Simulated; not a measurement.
The numbers below are computed, except where a source is named.
Lu II, 70 electrons, occupied as [Xe] 4f14 6s2 (the NIST ground configuration). Code: a radial shooting solver on a logarithmic mesh with Libxc functionals. Model: Dirac Kohn-Sham, LDA (Slater exchange, Perdew-Wang correlation), spin-unpolarised, spherical densities, finite nucleus; Fermi nuclear charge, rms radius 5.37 fm.

Normalised radial functions P(r) = r R(r) (large component), r in bohr:

```
   r/bohr * 4d5/2, o 4f7/2, + 5d3/2 (the largest magnitude, 1.43, reaches the edge; | marks zero, & curves that meet)
0.0009565                             &
 0.001296                             &
 0.001757                             &
 0.002381                             &
 0.003227                             &
 0.004408                             &
 0.005974                             &
 0.008097                             &
  0.01097                             &
  0.01487                             &
  0.02016                             &*
  0.02732                             & *
  0.03702                             o+ *
  0.05017                             o+    *
    0.068                             |o+       *
   0.0929                             | o+          *
   0.1259                             |  +o           *
   0.1706                             | +     o   *
   0.2312                             &            o
   0.3134             *           +   |                  o
   0.4247  *                     +    |                     o
   0.5756   *                      +  |                     o
   0.7801            *                |  +              o
    1.057                      *      |        +  o
    1.433                           * |       o   +
    1.942                             *   o        +
    2.653                             * o       +
    3.596                             *o     +
    4.873                             &  +
    6.604                             &+
    8.951                             &
```

4d5/2: eigenvalue -196.28 eV, 1 radial node at r = 0.233 bohr, <r> = 0.553 bohr, 90 % of the charge inside 0.832 bohr. 4f7/2: eigenvalue -18.056 eV, 0 radial nodes, <r> = 0.729 bohr, 90 % of the charge inside 1.26 bohr. 5d3/2 (empty): eigenvalue -9.740 eV, 2 radial nodes at r = 0.221, 0.675 bohr, <r> = 2.31 bohr, 90 % of the charge inside 3.68 bohr.

Time and hardware: the run behind this took 0.26 s on one thread of Arm Neoverse N1. The host was shared with other jobs.
